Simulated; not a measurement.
Relaxation of [HOSi]+ (intended: SMILES [OH+]=[Si]; all coordinates scaled by 0.88). Method: frozen-core CCSD(T)/def2-TZVP, restricted as run.

Input:
```yaml
crystal:
  periodic: [false, false, false]
  atoms:
    - { symbol: O, position_ang: [-0.164, -0.0051, -0.0017] }
    - { symbol: Si, position_ang: [1.181, 0.0241, 0.0107] }
    - { symbol: H, position_ang: [-1.0169, -0.019, -0.0091] }
basis:
  gaussian: { orbitals: def2-TZVP }
correlation:
  method: ccsd_t
scf:
  omitted_lower_state_checks: [cluster_reference, increment]
total_charge: 1
magnetization:
  spin_polarized: false
relax:
  f_tol: 0.004
  max_steps: 150
  escape_saddle: false
```

Output:

```
[...]
reference -9909.67433893 eV, -364.1738149372 hartree; 5, 5 occupied and 63, 63 virtual orbitals, 510 factors
densities: 0.19 GiB planned
second order -8.34301146 eV of doubles, -0.00000000 eV of singles
coupled cluster: 0.15 GiB planned
cycle   1  -8.38691014 eV  change   -4.4e-2 eV  update   8.2e-2  0.04 s
cycle   2  -8.63799530 eV  change   -2.5e-1 eV  update   2.9e-2  0.03 s
cycle   3  -8.72089281 eV  change   -8.3e-2 eV  update   1.7e-2  0.03 s
cycle   4  -8.70818085 eV  change    1.3e-2 eV  update   3.0e-3  0.03 s
cycle   5  -8.70825169 eV  change   -7.1e-5 eV  update   1.3e-3  0.03 s
cycle   6  -8.70844990 eV  change   -2.0e-4 eV  update   3.9e-4  0.04 s
cycle   7  -8.70822314 eV  change    2.3e-4 eV  update   1.4e-4  0.03 s
cycle   8  -8.70823594 eV  change   -1.3e-5 eV  update   3.9e-5  0.03 s
cycle   9  -8.70824378 eV  change   -7.8e-6 eV  update   9.4e-6  0.03 s
cycle  10  -8.70824089 eV  change    2.9e-6 eV  update   2.4e-6  0.03 s
perturbative tasks: 0 of 480
perturbative tasks: 32 of 480
perturbative tasks: 64 of 480
perturbative tasks: 96 of 480
perturbative tasks: 128 of 480
perturbative tasks: 160 of 480
perturbative tasks: 192 of 480
perturbative tasks: 224 of 480
perturbative tasks: 256 of 480
perturbative tasks: 288 of 480
perturbative tasks: 320 of 480
perturbative tasks: 352 of 480
perturbative tasks: 384 of 480
perturbative tasks: 416 of 480
perturbative tasks: 448 of 480
perturbative correction -0.32137671 eV, -0.0118103764 hartree
the calculation of the forces begins
relax step   5: F+E_penalty+E_count = -9918.70395654 eV  Δ(F+E_penalty+E_count) = -8.141e-2 eV  max|allowed force component| = 4.732e-1 eV/Å  Δτ_max = 0.0330 Å  (36 SCF iters, accepted)
these checks for a lower state are left out or cut short: starts, cluster_reference, orbital_swaps, neighbouring_geometries, increment
integrals: 0.04 GiB planned
510 factors; integrals over basis functions are off by at most 1.3e-3 eV
mean field: 0.10 GiB planned
mean field -9909.65891598 eV, -364.1732481543 hartree, gradient 2.5e-6 eV, S^2 0.000000; 0 other end points of the search recorded, 0 dependent functions left out
6 core orbitals not correlated
reference -9909.65891598 eV, -364.1732481543 hartree; 5, 5 occupied and 63, 63 virtual orbitals, 510 factors
densities: 0.19 GiB planned
second order -8.36313203 eV of doubles, -0.00000000 eV of singles
coupled cluster: 0.15 GiB planned
cycle   1  -8.39819713 eV  change   -3.5e-2 eV  update   8.4e-2  0.05 s
cycle   2  -8.65139895 eV  change   -2.5e-1 eV  update   2.9e-2  0.04 s
cycle   3  -8.73635859 eV  change   -8.5e-2 eV  update   1.7e-2  0.03 s
cycle   4  -8.72341589 eV  change    1.3e-2 eV  update   3.2e-3  0.04 s
cycle   5  -8.72345811 eV  change   -4.2e-5 eV  update   1.3e-3  0.04 s
cycle   6  -8.72367869 eV  change   -2.2e-4 eV  update   4.1e-4  0.04 s
cycle   7  -8.72343836 eV  change    2.4e-4 eV  update   1.5e-4  0.04 s
cycle   8  -8.72345169 eV  change   -1.3e-5 eV  update   4.1e-5  0.04 s
cycle   9  -8.72346026 eV  change   -8.6e-6 eV  update   9.7e-6  0.04 s
cycle  10  -8.72345711 eV  change    3.2e-6 eV  update   2.5e-6  0.03 s
perturbative tasks: 0 of 480
perturbative tasks: 32 of 480
perturbative tasks: 64 of 480
perturbative tasks: 96 of 480
perturbative tasks: 128 of 480
perturbative tasks: 160 of 480
perturbative tasks: 192 of 480
perturbative tasks: 224 of 480
perturbative tasks: 256 of 480
perturbative tasks: 288 of 480
perturbative tasks: 320 of 480
perturbative tasks: 352 of 480
perturbative tasks: 384 of 480
perturbative tasks: 416 of 480
perturbative tasks: 448 of 480
perturbative correction -0.32491532 eV, -0.0119404176 hartree
the calculation of the forces begins
mean field evaluation 64: about -9909.6589 eV, gradient 2.5e-6 eV
relax step   6: F+E_penalty+E_count = -9918.70728841 eV  Δ(F+E_penalty+E_count) = -3.332e-3 eV  max|allowed force component| = 2.745e-2 eV/Å  Δτ_max = 0.0083 Å  (35 SCF iters, accepted)
these checks for a lower state are left out or cut short: starts, cluster_reference, orbital_swaps, neighbouring_geometries, increment
integrals: 0.04 GiB planned
510 factors; integrals over basis functions are off by at most 1.3e-3 eV
mean field: 0.10 GiB planned
mean field -9909.65850823 eV, -364.1732331696 hartree, gradient 2.3e-6 eV, S^2 0.000000; 0 other end points of the search recorded, 0 dependent functions left out
6 core orbitals not correlated
reference -9909.65850823 eV, -364.1732331696 hartree; 5, 5 occupied and 63, 63 virtual orbitals, 510 factors
densities: 0.19 GiB planned
second order -8.36358972 eV of doubles, -0.00000000 eV of singles
coupled cluster: 0.15 GiB planned
cycle   1  -8.39851975 eV  change   -3.5e-2 eV  update   8.4e-2  0.05 s
cycle   2  -8.65176541 eV  change   -2.5e-1 eV  update   2.9e-2  0.04 s
cycle   3  -8.73673174 eV  change   -8.5e-2 eV  update   1.7e-2  0.04 s
cycle   4  -8.72378802 eV  change    1.3e-2 eV  update   3.2e-3  0.04 s
cycle   5  -8.72383193 eV  change   -4.4e-5 eV  update   1.3e-3  0.04 s
cycle   6  -8.72405186 eV  change   -2.2e-4 eV  update   4.1e-4  0.03 s
cycle   7  -8.72381167 eV  change    2.4e-4 eV  update   1.5e-4  0.03 s
cycle   8  -8.72382552 eV  change   -1.4e-5 eV  update   4.1e-5  0.03 s
cycle   9  -8.72383405 eV  change   -8.5e-6 eV  update   9.7e-6  0.04 s
cycle  10  -8.72383059 eV  change    3.5e-6 eV  update   2.6e-6  0.04 s
perturbative tasks: 0 of 480
perturbative tasks: 32 of 480
perturbative tasks: 64 of 480
perturbative tasks: 96 of 480
perturbative tasks: 128 of 480
perturbative tasks: 160 of 480
perturbative tasks: 192 of 480
perturbative tasks: 224 of 480
perturbative tasks: 256 of 480
perturbative tasks: 288 of 480
perturbative tasks: 320 of 480
perturbative tasks: 352 of 480
perturbative tasks: 384 of 480
perturbative tasks: 416 of 480
perturbative tasks: 448 of 480
perturbative correction -0.32496007 eV, -0.0119420623 hartree
the calculation of the forces begins
relax step   7: F+E_penalty+E_count = -9918.70729889 eV  Δ(F+E_penalty+E_count) = -1.048e-5 eV  max|allowed force component| = 3.068e-3 eV/Å  Δτ_max = 0.0017 Å  (30 SCF iters, accepted)
these checks for a lower state are left out or cut short: cluster_reference, increment
integrals: 0.04 GiB planned
510 factors; integrals over basis functions are off by at most 1.3e-3 eV
mean field: 0.10 GiB planned
mean field -9909.65850823 eV, -364.1732331696 hartree, gradient 2.3e-6 eV, S^2 0.000000; 1 other end points of the search recorded, 0 dependent functions left out
6 core orbitals not correlated
reference -9909.65850823 eV, -364.1732331696 hartree; 5, 5 occupied and 63, 63 virtual orbitals, 510 factors
densities: 0.19 GiB planned
second order -8.36358972 eV of doubles, -0.00000000 eV of singles
coupled cluster: 0.15 GiB planned
cycle   1  -8.39851975 eV  change   -3.5e-2 eV  update   8.4e-2  0.05 s
cycle   2  -8.65176541 eV  change   -2.5e-1 eV  update   2.9e-2  0.04 s
cycle   3  -8.73673174 eV  change   -8.5e-2 eV  update   1.7e-2  0.04 s
cycle   4  -8.72378802 eV  change    1.3e-2 eV  update   3.2e-3  0.04 s
cycle   5  -8.72383193 eV  change   -4.4e-5 eV  update   1.3e-3  0.04 s
cycle   6  -8.72405186 eV  change   -2.2e-4 eV  update   4.1e-4  0.03 s
cycle   7  -8.72381167 eV  change    2.4e-4 eV  update   1.5e-4  0.03 s
cycle   8  -8.72382551 eV  change   -1.4e-5 eV  update   4.1e-5  0.03 s
cycle   9  -8.72383402 eV  change   -8.5e-6 eV  update   9.7e-6  0.04 s
perturbative tasks: 0 of 480
perturbative tasks: 32 of 480
perturbative tasks: 64 of 480
perturbative tasks: 96 of 480
perturbative tasks: 128 of 480
perturbative tasks: 160 of 480
perturbative tasks: 192 of 480
perturbative tasks: 224 of 480
perturbative tasks: 256 of 480
perturbative tasks: 288 of 480
perturbative tasks: 320 of 480
perturbative tasks: 352 of 480
perturbative tasks: 384 of 480
perturbative tasks: 416 of 480
perturbative tasks: 448 of 480
perturbative correction -0.32496017 eV, -0.0119420660 hartree
the calculation of the forces begins
Total energy: -9918.70730242 eV, -364.5057702225 hartree
Atom 0 at    -0.191424    -0.003871    -0.001770 Å, force    -0.003069     0.000096    -0.000012 eV/Å
Atom 1 at     1.349790     0.026761     0.012155 Å, force     0.001235    -0.000036     0.000005 eV/Å
Atom 2 at    -1.158266    -0.022890    -0.010486 Å, force     0.001834    -0.000060     0.000007 eV/Å
Dipole moment:     0.037159     0.000828     0.000345 e Å
Checks for a lower state left out: cluster_reference, increment
```

Vibrations at the relaxed geometry, end of the output:

```
cycle   9  -8.72625529 eV  change   -8.3e-6 eV  update   9.7e-6  0.04 s
perturbative tasks: 0 of 480
perturbative tasks: 32 of 480
perturbative tasks: 64 of 480
perturbative tasks: 96 of 480
perturbative tasks: 128 of 480
perturbative tasks: 160 of 480
perturbative tasks: 192 of 480
perturbative tasks: 224 of 480
perturbative tasks: 256 of 480
perturbative tasks: 288 of 480
perturbative tasks: 320 of 480
perturbative tasks: 352 of 480
perturbative tasks: 384 of 480
perturbative tasks: 416 of 480
perturbative tasks: 448 of 480
perturbative correction -0.32534016 eV, -0.0119560303 hartree
the calculation of the forces begins
Total energy: -9918.70729548 eV, -364.5057699677 hartree
Atom 0 at    -0.191424    -0.003871    -0.001770 Å, force    -0.003062     0.000096    -0.000012 eV/Å
Atom 1 at     1.349790     0.026761     0.012155 Å, force     0.001226    -0.000036     0.000005 eV/Å
Atom 2 at    -1.158266    -0.022890    -0.010486 Å, force     0.001836    -0.000060     0.000007 eV/Å
Dipole moment:     0.037158     0.000828     0.000345 e Å
Vibrations: 393.71 393.71 1137.44 3816.54 cm⁻¹, zero-point energy 0.355922 eV
Checks for a lower state left out: cluster_reference, increment
```

Outcome: the intended bonds are there; minimum. Bonds are judged by distance (1.2 times the sum of covalent radii, 1.32 for bridging hydrogen, 1.5 where pieces are held stiffly; atoms across a flat four-ring of two O, N, S or halogen bridges, and doubly bridged s-block atoms, are not joined).
